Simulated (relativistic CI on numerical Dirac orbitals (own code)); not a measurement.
## Level scheme of Th VII

These numbers are calculated, not measured: Dirac-Coulomb-Breit CI, KLI orbitals optimised for each configuration, a model potential for QED, unscaled Slater integrals (own radial code, finite nucleus).

Configuration list (outside the closed core [Xe] 4f14 5d10): 6s2 6p4, 6s 6p5, 6s2 6p3 6d, 6s2 6p3 5f, 6p6, 6s2 6p3 6f, 6s 6p4 6d, 6s2 6p3 7s, 6s2 6p2 5f 6d, 6s2 6p3 6g, 6s2 6p3 7p, 6s 6p4 5f, 6s 6p4 6f, 6s2 6p2 6d2, 6s2 6p 6d3, 6s2 6p 5f 6d2, 6s2 6p 6d2 6f, 6s 6p2 6d3, 6s2 6p 6d2 7s. Double excitations out of closed p, d and f shells are left out; levels of such configurations are missing from the list, as are those of other unlisted configurations, and high levels can miss mixing partners. These lack a partner that the ground configuration has and come out too high: 6s2 6p3 6g, 6s2 6p3 7p, 6s 6p4 5f, 6s 6p4 6f.

The lowest level is 6s2 6p4 3P_2, with 72 % of that term; Hund's rules for 6s2 6p4 give 3P with J = 2, in agreement.

| No. | Configuration | Term | J | E (eV) | % | Next component (%) | Lifetime (s) |
| --- | --- | --- | --- | --- | --- | --- | --- |
| 1 | 6s2 6p4 | 3P | 2 | 0.0000 | 72 | 26 1D |  |
| 2 | 6s2 6p4 | 1S | 0 | 2.1826 | 54 | 44 3P | 7.44e-01 |
| 3 | 6s2 6p4 | 3P | 1 | 8.6088 | 96 | 2 6s2 6p3 5f 3P | 1.52e-04 |
| 4 | 6s2 6p4 | 1D | 2 | 9.5881 | 68 | 25 3P | 2.52e-04 |
| 5 | 6s2 6p3 5f | 3G | 3 | 16.2222 | 33 | 30 3F | 7.00e-03 |
| 6 | 6s2 6p3 5f | 5F | 4 | 16.7484 | 34 | 28 3G | 1.80e-03 |
| 7 | 6s2 6p3 5f | 5F | 2 | 17.0575 | 40 | 25 3F | 2.26e-04 |
| 8 | 6s2 6p3 5f | 5F | 1 | 17.3444 | 46 | 41 3D | 4.98e-04 |
| 9 | 6s2 6p3 5f | 5F | 5 | 17.5424 | 41 | 40 3G | 2.50e-01 |
| 10 | 6s2 6p3 5f | 3D | 3 | 17.6329 | 34 | 30 3F | 1.28e-04 |
| 11 | 6s2 6p3 5f | 3F | 4 | 18.8166 | 37 | 27 1G | 6.64e-05 |
| 12 | 6s2 6p4 | 3P | 0 | 19.3992 | 50 | 43 1S | 4.54e-05 |
| 13 | 6s2 6p3 5f | 3F | 2 | 19.4786 | 42 | 21 1D | 9.82e-05 |
| 14 | 6s2 6p3 6d | 3F° | 2 | 23.6342 | 27 | 26 3D° | 1.69e-09 |
| 15 | 6s2 6p3 6d | 5D° | 1 | 23.9837 | 34 | 24 3P° | 1.01e-09 |
| 16 | 6s2 6p3 6d | 5D° | 3 | 24.1531 | 29 | 27 3F° | 1.81e-09 |
| 17 | 6s2 6p3 5f | 3G | 3 | 24.1822 | 45 | 33 5F | 1.02e-04 |
| 18 | 6s2 6p3 6d | 3P° | 0 | 24.2900 | 45 | 43 5D° | 5.85e-09 |
| 19 | 6s2 6p3 5f | 3F | 2 | 24.3131 | 53 | 31 5F | 6.39e-05 |
| 20 | 6s2 6p3 5f | 5F | 4 | 24.6029 | 47 | 37 3G | 1.32e-04 |
| 21 | 6s2 6p3 6d | 3P° | 2 | 24.6576 | 28 | 25 6s 6p5 3P° | 6.39e-10 |
| 22 | 6s2 6p3 5f | 1P | 1 | 24.8230 | 39 | 38 5F | 5.18e-05 |
| 23 | 6s2 6p3 6d | 3F° | 4 | 24.9741 | 40 | 39 5D° | 4.60e-09 |
| 24 | 6s2 6p3 5f | 5F | 5 | 25.1172 | 43 | 35 3H | 2.17e-04 |
| 25 | 6s2 6p3 5f | 3F | 4 | 25.1457 | 69 | 25 3H | 1.84e-04 |
| 26 | 6s2 6p3 5f | 3D | 3 | 25.5120 | 44 | 16 3F | 2.48e-05 |
| 27 | 6s2 6p3 5f | 3G | 5 | 26.0513 | 35 | 33 1H | 3.62e-04 |
| 28 | 6s2 6p3 5f | 3P | 2 | 26.3635 | 33 | 31 3F | 9.54e-06 |
| 29 | 6s2 6p3 5f | 3G | 5 | 26.4418 | 63 | 29 1H | 1.10e-04 |
| 30 | 6s2 6p3 5f | 3F | 4 | 26.5356 | 50 | 29 3G | 1.55e-05 |

Energies count from the lowest computed level; ° marks odd parity; lifetimes are radiative, by E1, M1, E2 decay to levels of this space only.

The mean weight of the leading LS term, summed over parents, in these 30 levels is 46 %, and that of the leading jj configuration (from the same eigenvectors) 82 %, so jj coupling describes them better and the LS labels are nominal.

At this charge configurations can still be misplaced by up to about 7 % of their energy. Levels and lines within the n = 5 or 6 shells can be off by up to 10 % or somewhat more, and those that change n by about 2 %, since core polarisation is missing. Levels that differ in their count of f electrons can be misplaced by several ten thousand cm⁻¹, since the correlation energy of f electrons is missing or only estimated; rates across such gaps can be off by orders of magnitude.

LS names give the leading component of a level, which can be under half, so a name can repeat, a term be missing and a line seem to break the LS rules.

Timing: the run behind this took 2.2 s of wall time on one thread of Intel Xeon 6975P-C (Granite Rapids). The host was shared with other jobs.
